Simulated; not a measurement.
All-electron atom: Fr18+ in [Kr] 4d10 4f14 5s1.75 5p6 5d1 6s0.25 (fractional occupations, a model configuration).

Method: scalar-relativistic Kohn-Sham, LDA (Slater exchange, Perdew-Wang correlation), spin-unpolarised, spherical densities, finite nucleus; Fermi nuclear charge, rms radius 5.6951 fm; computed with a radial shooting solver on a logarithmic mesh with Libxc functionals.

Energy parts (eV):
total: -656421.94
kinetic: 755294.75
electron-nucleus: -1622120.12
Hartree: 221300.92
exchange-correlation: -10897.49

Orbitals (lengths in bohr, moments of r in powers of bohr):
orbital,occ.,eigenvalue (eV),<r^4>,<1/r>
1s,2,-101623.7,2.630e-07,111.2
2s,2,-18913.44,0.00003696,26.19
2p,6,-16063.18,0.00003194,22.50
3s,2,-4952.023,0.001311,9.695
3p,6,-4148.141,0.001504,8.641
3d,10,-3388.105,0.001154,8.070
4s,2,-1479.862,0.02718,4.220
4p,6,-1215.568,0.03670,3.763
4d,10,-928.8777,0.04653,3.403
4f,14,-617.4531,0.05667,3.061
5s,1.75,-572.8986,0.4460,1.946
5p,6,-486.6840,0.6509,1.734
5d,1,-387.1282,1.036,1.518
6s,0.25,-301.3545,4.293,1.080

The highest occupied level is 6s at -301.35 eV. The electron density at the nucleus is 4.439e+06 e/bohr^3 (large components only). Summed over all electrons, <r^2> = 12.42 bohr^2, which gives a Langevin (diamagnetic) susceptibility term of -9.84 x 10^-6 cm^3/mol.

Run time: the calculation behind this took 0.11 s on one thread (processor not recorded).
